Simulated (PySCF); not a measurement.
Choosing a molecule for a target property.

All species are isolated and taken at one optimised geometry, non-relativistic unless stated. Electronic properties by PySCF.

Dipoles, sizes and rotational constants follow the conformer. The torsions of the flexible species, by atom-mapped SMILES:
- `[CH3:1][O:2][SiH2:3][O:4][CH2:5][CH:6]([F:7])[F:8]`: C1–O2–Si3–O4 180°, O2–Si3–O4–C5 170°, Si3–O4–C5–C6 47°, O4–C5–C6–F7 49°
- `[CH3:1][CH2:2][c:3]1[nH:4][n:5][cH:6][c:7]1[CH3:8]`: C1–C2–C3–N4 95°
- `[CH3:1][CH2:2][c:3]1[cH:4][cH:5][n:6]([CH3:7])[n:8]1`: C1–C2–C3–C4 80°
- `[H]/[N:1]=[CH:2]\[c:3]1[cH:4][cH:5][c:6]([CH:7]([F:8])[F:9])[o:10]1`: N1–C2–C3–C4 180°, C5–C6–C7–F8 -59°
- `[CH3:1][CH2:2][c:3]1[cH:4][n:5][n:6]([CH3:7])[cH:8]1`: C1–C2–C3–C4 87°
- `[CH3:1][n+:2]1[cH:3][s:4][c:5]([O:6][CH:7]=[O:8])[cH:9]1`: S4–C5–O6–C7 180°, C5–O6–C7–O8 0°

The conformers of `F[C@@H]1CCCO[C@@H]1F` aren't listed.

Question: Wanted: dipole moment below 2.2 D (PBE0/def2-SVPD) and HOMO–LUMO gap below 7.1 eV (PBE0/def2-SVPD), at GFN2-xTB geometries. Which candidate meets both?
A. `[H]/N=C\c1ccc(C(F)F)o1`
B. `C(O[SiH2]OC)C(F)F`
C. `CCc1[nH]ncc1C`
D. `CCc1cnn(C)c1`
E. `CCc1ccn(C)n1`

Answer: A. Computed values:
| species | dipole moment | HOMO–LUMO gap |
| --- | --- | --- |
| C(O[SiH2]OC)C(F)F | 1.38 D | 8.48 eV |
| [H]/N=C\c1ccc(C(F)F)o1 | 1.62 D | 5.43 eV |
| CCc1ccn(C)n1 | 2.03 D | 7.38 eV |
| CCc1cnn(C)c1 | 2.28 D | 7.19 eV |
| CCc1[nH]ncc1C | 2.81 D | 6.95 eV |

Question: Wanted: electronic spatial extent ⟨r²⟩ about the centre of nuclear charge above 1430 bohr² (PBE0/def2-SVPD) and HOMO energy below -7.7 eV (PBE0/def2-SVPD), at GFN2-xTB geometries. Which candidate meets both?
A. `C[n+]1csc(OC=O)c1`
B. `CO[SiH2]OCC(F)F`
C. `CCc1ccn(C)n1`
D. `FC(F)c1ccc(o1)/C=N\[H]`
E. `c1c(C)c([nH]n1)CC`

Answer: B. Computed values:
```
               species  electronic spatial extent ⟨r²⟩ about the centre of nuclear charge  HOMO energy
     c1c(C)c([nH]n1)CC                                                          990 bohr²     -6.55 eV
          CCc1ccn(C)n1                                                         1098 bohr²     -6.82 eV
     C[n+]1csc(OC=O)c1                                                         1399 bohr²    -12.41 eV
       CO[SiH2]OCC(F)F                                                         1458 bohr²     -8.08 eV
FC(F)c1ccc(o1)/C=N\[H]                                                         1631 bohr²     -7.32 eV
```

Question: Wanted: lowest triplet excitation (Tamm–Dancoff) above 6 eV (TDA PBE0/def2-SVPD) and lowest singlet excitation above 7.3 eV (TDDFT PBE0/def2-SVPD), at GFN2-xTB geometries. Which candidate meets both?
A. `CCc1cnn(C)c1`
B. `c1(ccn(n1)C)CC`
C. `F[C@@H]1CCCO[C@@H]1F`
D. `C[N+]1=CSC(OC=O)=C1`
E. `CO[SiH2]OCC(F)F`
F. `[H]/N=C\c1ccc(C(F)F)o1`
G. `CCc1[nH]ncc1C`

Answer: C. Computed values:
```csv
species,lowest triplet excitation (Tamm–Dancoff),lowest singlet excitation
[H]/N=C\c1ccc(C(F)F)o1,3.06 eV,4.41 eV
C[N+]1=CSC(OC=O)=C1,3.53 eV,5.02 eV
CCc1[nH]ncc1C,4.52 eV,5.99 eV
CCc1cnn(C)c1,4.62 eV,6.30 eV
c1(ccn(n1)C)CC,4.73 eV,6.42 eV
CO[SiH2]OCC(F)F,6.79 eV,7.11 eV
F[C@@H]1CCCO[C@@H]1F,7.45 eV,7.59 eV
```

Time and hardware: 7 timed runs behind this (TDDFT PBE0/def2-SVPD; inputs of 15 to 18 atoms) needed 30 to 53 s of wall time each (median 43 s), on one thread of various AMD EPYC and Arm Neoverse processors. The hosts were shared with other jobs, which can slow a run.
